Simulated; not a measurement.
All-electron atom: Sr in [Ar] 3d10 4s2 4p5.75 5s2 6s0.25 (fractional occupations, a model configuration).

Calculated with a radial shooting solver on a logarithmic mesh with Libxc functionals: Dirac Kohn-Sham, PBEsol, spin-unpolarised, spherical densities, point nucleus; open shells fill j = l - 1/2 first.

Energy parts (hartree):
total: -3177.66739
kinetic: 3273.04551
electron-nucleus: -7667.15428
Hartree: 1319.46743
exchange-correlation: -103.02604

Orbitals (lengths in bohr, moments of r in powers of bohr; <r^-3> diverges for s and p1/2):
orbital	occ.	eigenvalue (hartree)	<r^-3>	<r>	<r^2>	<r^4>	small-component weight
1s1/2	2	-585.1440	-	0.03918	0.002069	0.00001104	1.91e-02
2s1/2	2	-79.30686	-	0.1723	0.03505	0.002124	3.83e-03
2p1/2	2	-72.19747	-	0.1475	0.02671	0.001437	3.83e-03
2p3/2	4	-69.68620	1711	0.1517	0.02812	0.001576	3.73e-03
3s1/2	2	-12.33709	-	0.4923	0.2783	0.1217	9.67e-04
3p1/2	2	-9.75618	-	0.4916	0.2824	0.1329	9.15e-04
3p3/2	4	-9.37083	265.4	0.5021	0.2944	0.1442	8.87e-04
3d3/2	4	-4.83687	36.25	0.4962	0.3003	0.1843	7.71e-04
3d5/2	6	-4.76959	34.86	0.4999	0.3046	0.1895	7.63e-04
4s1/2	2	-1.58309	-	1.351	2.075	6.652	1.84e-04
4p1/2	2	-0.94401	-	1.532	2.704	12.01	1.45e-04
4p3/2	3.75	-0.90030	30.17	1.565	2.823	13.11	1.40e-04
5s1/2	2	-0.16361	-	4.094	19.01	565.3	2.24e-05
5p1/2	0	-0.07140	-	5.388	33.57	1948	1.32e-05
5p3/2	0	-0.06842	2.067	5.502	35.05	2133	1.28e-05
6s1/2	0.25	-0.02216	-	13.25	195.4	55250	2.03e-06

The highest occupied level is 6s1/2 at -0.603 eV. The configuration is held as typed, so some empty levels lie below it. The density falls to 0.001 e/bohr^3 at r = 5.17 bohr. Summed over all electrons, <r^2> = 112.6 bohr^2, which gives a Langevin (diamagnetic) susceptibility term of -89.2 x 10^-6 cm^3/mol.

Cost: the run behind this took 0.19 s of wall time on one thread (processor not recorded).
